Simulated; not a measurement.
Values are calculated unless marked as measured or tabulated.
All-electron atom: Hs in [Rn] 5f14 6d4 7s2 7p2 (not the ground configuration). Level of theory: scalar-relativistic Kohn-Sham, r2SCAN, spin-polarised, spherical densities, finite nucleus; open shells are filled with parallel spins first (spin-orbit coupling, left out, can overturn this in heavy ions); meta-GGA in the generalised Kohn-Sham scheme; Fermi nuclear charge, rms radius 5.97 fm (estimated from 0.836 A^(1/3) + 0.57 fm) (a radial shooting solver on a logarithmic mesh with Libxc functionals).

Local quantities along the radius. ELF = 1/(1 + alpha^2) is the electron localisation function; alpha = (tau - tau_W)/tau_unif compares the Pauli kinetic energy density with that of the uniform gas (summed over spins); -r V(r) is the screened charge that the Kohn-Sham potential of spin up presents (atomic units); 4 pi r^2 rho is in e/bohr; r v_xc is r times the local exchange-correlation potential of spin up (hartree bohr, multiplicative part alone). tau is taken from the large components.

r (bohr)	ELF	alpha	-r V(r)	4 pi r^2 rho	r v_xc
0.00145	0.999	0.02541	106.8	78.40	-0.2790
0.001702	0.999	0.02985	106.6	90.44	-0.3042
0.001997	0.999	0.03567	106.3	103.3	-0.3315
0.002343	0.998	0.04347	106.1	116.5	-0.3609
0.002772	0.997	0.05480	105.7	130.3	-0.3938
0.003253	0.995	0.07012	105.3	142.7	-0.4270
0.003817	0.992	0.09230	104.9	153.4	-0.4620
0.00448	0.985	0.1253	104.3	161.5	-0.4990
0.005299	0.969	0.1790	103.7	166.4	-0.5405
0.006219	0.937	0.2599	103.0	166.9	-0.5814
0.007298	0.870	0.3874	102.2	163.4	-0.6153
0.008564	0.746	0.5834	101.3	156.7	-0.6153
0.01013	0.566	0.8755	100.2	148.5	-0.5625
0.01189	0.414	1.190	98.93	142.6	-0.5435
0.01395	0.339	1.396	97.63	142.0	-0.6019
0.01637	0.354	1.351	96.17	149.4	-0.6888
0.01921	0.452	1.100	94.47	165.6	-0.7381
0.02273	0.601	0.8153	92.55	189.0	-0.8773
0.02667	0.711	0.6379	90.46	210.6	-0.9743
0.0313	0.753	0.5724	88.11	222.9	-1.039
0.03673	0.719	0.6250	85.50	220.2	-1.076
0.04345	0.586	0.8410	82.45	202.9	-1.060
0.05099	0.417	1.183	79.26	183.7	-1.016
0.05983	0.347	1.371	75.78	176.7	-0.9657
0.07021	0.435	1.141	72.26	189.1	-1.183
0.08306	0.609	0.8005	68.27	212.5	-1.410
0.09747	0.696	0.6608	64.16	221.6	-1.532
0.1144	0.643	0.7443	59.77	203.6	-1.511
0.1342	0.454	1.097	55.14	169.7	-1.370
0.1588	0.331	1.422	50.12	148.3	-1.225
0.1863	0.455	1.094	45.69	155.9	-1.574
0.2187	0.651	0.7328	41.13	170.3	-1.818
0.2566	0.705	0.6462	36.57	160.0	-1.881
0.3035	0.578	0.8543	31.86	119.7	-1.673
0.3562	0.340	1.395	27.59	81.55	-1.415
0.418	0.317	1.466	23.59	66.20	-1.310
0.4906	0.538	0.9258	20.21	67.40	-1.717
0.5757	0.646	0.7395	16.80	66.15	-1.840
0.681	0.593	0.8278	13.46	54.86	-1.735
0.7991	0.500	1.000	10.75	40.93	-1.607
0.9378	0.464	1.075	8.575	29.66	-1.543
1.101	0.493	1.014	6.840	21.42	-1.514
1.302	0.512	0.9769	5.387	14.62	-1.466
1.528	0.464	1.075	4.282	9.601	-1.391
1.793	0.389	1.252	3.389	6.196	-1.296
2.104	0.373	1.296	2.693	4.178	-1.225
2.489	0.442	1.125	2.129	2.923	-1.169
2.921	0.526	0.9494	1.728	2.079	-1.128
3.427	0.565	0.8771	1.420	1.397	-1.074
4.022	0.556	0.8937	1.173	0.8607	-0.9927
4.758	0.492	1.017	0.9344	0.4610	-0.8539
5.583	0.370	1.304	0.6748	0.2216	-0.6426
6.552	0.207	1.958	0.2421	0.08975	-0.2313
7.689	0.077	3.460	0.2328	0.02959	-0.2298
9.096	0.017	7.613	0.2053	0.007124	-0.2047
10.67	0.003	19.96	0.1285	0.001382	-0.1284
12.53	0.000	65.42	0.06298	0.0001958	-0.06297

On this mesh the ELF has minima near r = 0.014, 0.060, 0.16, 0.42, 0.94, 2.1 bohr, which separate the shells, and maxima near 0.031 (0.75), 0.097 (0.70), 0.26 (0.71), 0.58 (0.65), 1.3 (0.51), 3.4 (0.57).

Timing: the run behind this needed 0.43 s of wall time on one thread of Arm Neoverse N1. The host was shared with other jobs, which can slow a run.
